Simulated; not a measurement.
Program: an electronic-structure code.

The input (input.yaml):

```yaml
crystal:
  periodic: [false, false, false]
  atoms:
    - { symbol: "N", position_ang: [-0.001235, 2.246159, 1.406436] }
    - { symbol: C, position_ang: [0.370205, 1.052556, 1.126589] }
    - { symbol: Ge, position_ang: [-0.677158, -0.326346, 0.150068] }
    - { symbol: C, position_ang: [0.431529, -1.082621, -1.314266] }
    - { symbol: Cl, position_ang: [1.905585, -1.847813, -0.60598] }
    - { symbol: H, position_ang: [-0.963586, 2.425248, 1.056977] }
    - { symbol: H, position_ang: [1.392022, 0.750465, 1.454588] }
    - { symbol: H, position_ang: [-1.092533, -1.496628, 1.080319] }
    - { symbol: H, position_ang: [-1.942525, 0.372831, -0.433256] }
    - { symbol: H, position_ang: [-0.117429, -1.857495, -1.883507] }
    - { symbol: H, position_ang: [0.760425, -0.293256, -2.017369] }
basis:
  gaussian: { orbitals: def2-SVP }
hamiltonian:
  xc: pbe
md:
  timestep: -0.5
  n_steps: 25
  ensemble: nve
  temperature: 300.0
  initial_velocities: maxwell_boltzmann
  seed: 436788
scf:
  lower_state_search: "off"
```

Launched with:

```bash
$ dft run input.yaml --threads 2 --pin off --max-ram 3072MiB --backend cpu --events-out ev --progress --plain --runs-dir out
```

What happens when this is run?

The program refused the input.

```
Error: invalid value for `md.timestep`: must be finite and > 0; got -0.5 fs
```

Timing: the PBE/def2-SVP dynamics run behind this (11 atoms in its input) lasted 0.04 s of wall time on 2 threads of Arm Neoverse N1. The host was shared with other jobs. The program was a development build.
